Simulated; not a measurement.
fac-Cr(CNMe)3(CO)3 (C₉H₉CrN₃O₃), 25 atoms. Hardware: 2 threads of AMD EPYC 7R13 on a shared host and a share (18 GiB) of an NVIDIA H100 80GB HBM3.

Correlated methods freeze 20 core orbitals; core or outer-core shells of Cr are correlated, in sets that lack core-valence functions. Single mean-field runs in def2-TZVP are fitted with def2-universal-jkfit.

Question: How many basis functions does each of these runs have, and roughly what does it cost? HF/STO-3G, charge 0 singlet, energy; r2SCAN-D4/def2-TZVP, charge 0 singlet, energy, from earlier orbitals; CCSD(T)/def2-SVP, charge 0 singlet, energy, from earlier orbitals; MP2/def2-TZVP, charge 0 singlet, energy, from earlier orbitals; PBE-D4/def2-TZVP, charge 0 singlet, energy and forces, from earlier orbitals; PBE0-D4/def2-TZVP, charge 0 singlet, energy, from earlier orbitals; B97M-V/def2-TZVP, charge 0 singlet, energy, from earlier orbitals; PBE0-D4/def2-SVP, charge 0 singlet, energy, from earlier orbitals; r2SCAN-D4/def2-SVP, charge 0 singlet, relaxation, 8 steps; PBE-D4/def2-SVP, charge 0 singlet, energy, from earlier orbitals.

Answer: Other jobs shared the machine, so times can vary by a factor of up to 3.

```csv
run,functions,fitting or Cholesky vectors,wall time,peak host memory (GiB)
"HF/STO-3G, charge 0 singlet, energy",102,1450,2.5 s,0.77
"PBE-D4/def2-SVP, charge 0 singlet, energy, from earlier orbitals",286,3286,4.6 s,0.97
"PBE0-D4/def2-SVP, charge 0 singlet, energy, from earlier orbitals",286,3401,5 s,1
"PBE-D4/def2-TZVP, charge 0 singlet, energy and forces, from earlier orbitals",564,1563,7.5 s,1
"r2SCAN-D4/def2-TZVP, charge 0 singlet, energy, from earlier orbitals",564,1563,8 s,1
"PBE0-D4/def2-TZVP, charge 0 singlet, energy, from earlier orbitals",564,1563,8.5 s,1
"B97M-V/def2-TZVP, charge 0 singlet, energy, from earlier orbitals",564,1563,8.5 s,1.2
"MP2/def2-TZVP, charge 0 singlet, energy, from earlier orbitals",564,3856,9.5 s,1.2
"CCSD(T)/def2-SVP, charge 0 singlet, energy, from earlier orbitals",286,2944,33 s,2.4
"r2SCAN-D4/def2-SVP, charge 0 singlet, relaxation, 8 steps",286,3286,38 s,1
```
